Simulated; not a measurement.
System: BPH₆, charge 0, singlet. BPH6 (SMILES B.P).
B3LYP-D3(BJ)/def2-TZVP minimum from the program:
```
P
H 1 1.4064
H 1 1.4064 2 99.80
H 1 1.4064 2 99.80 3 101.84
B 1 1.9297 2 117.96 3 -129.08
H 5 1.2055 1 103.74 2 60.00
H 5 1.2055 6 114.55 1 112.36
H 5 1.2055 6 114.55 7 135.29
```
Charge 0, spin multiplicity 1.

Atomisation energy term by term, kcal/mol (programs: the program). Radicals and triplets start from unrestricted determinants; spin-orbit coupling is neglected. Cores are frozen in correlated methods. Rows without X2C or -DK are non-relativistic. CBS(X,Y): correlation extrapolated as X^-3, Hartree-Fock from the larger set. A bracket is a step between two methods taken in the basis named. '+ core + X2C': CCSD(T) terms for core correlation (cc-pwCVTZ, 1s frozen past Ne) and scalar relativity (cc-pVTZ-DK). Where a partner has so few electrons that a lower coupled-cluster level is exact, that level stands in.

```
term                                       basis  kcal/mol
------------------  ----------------------------  --------
Hartree-Fock                         cc-pV(Q+d)Z    416.09
CCSD correlation    CBS(cc-pV(T+d)Z,cc-pV(Q+d)Z)    126.86
(T)                 CBS(cc-pV(T+d)Z,cc-pV(Q+d)Z)      4.85
CCSDT(Q) - CCSD(T)                   cc-pV(T+d)Z      0.22
core correlation                       cc-pwCVTZ      1.74
scalar relativity                X2C, cc-pVTZ-DK     -0.72
sum: De                                              549.0
```

The step beyond CCSD(T) by other levels: CCSDT(Q) in cc-pV(D+d)Z 0.39 kcal/mol.
